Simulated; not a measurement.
Charge is removed step by step from the 4d up level of Nb, starting from [Kr] 4d(up 4, down 0) 5s1. Level of theory: scalar-relativistic Kohn-Sham, PBE, spin-polarised, spherical densities, point nucleus; open shells are filled with parallel spins first (spin-orbit coupling, left out, can overturn this in heavy ions) (a radial shooting solver on a logarithmic mesh with Libxc functionals). At the starting occupation the eigenvalue is -3.713 eV. Estimate the energy to remove one whole electron from this level, the eigenvalue at the end, and how far E(n) bends from a straight line.

Answer. Delta-SCF 7.809 eV; final eigenvalue -12.264 eV; the deviation from the straight line is -1.071 eV at 0.5 electron removed, the largest on the grid computed. Slater's transition state (half an electron removed) gives 7.719 eV. Integrating minus the eigenvalue over the occupation (Janak's theorem) gives 7.808 eV. In this scalar-relativistic scheme the density is built from large components alone, so the theorem holds only approximately. The mean slope of the eigenvalue, de/dn, is 8.55 eV per electron.

Run times: 11 timed runs behind this needed 0.22 to 0.24 s of wall time each (median 0.22 s), on one thread (processor not recorded).
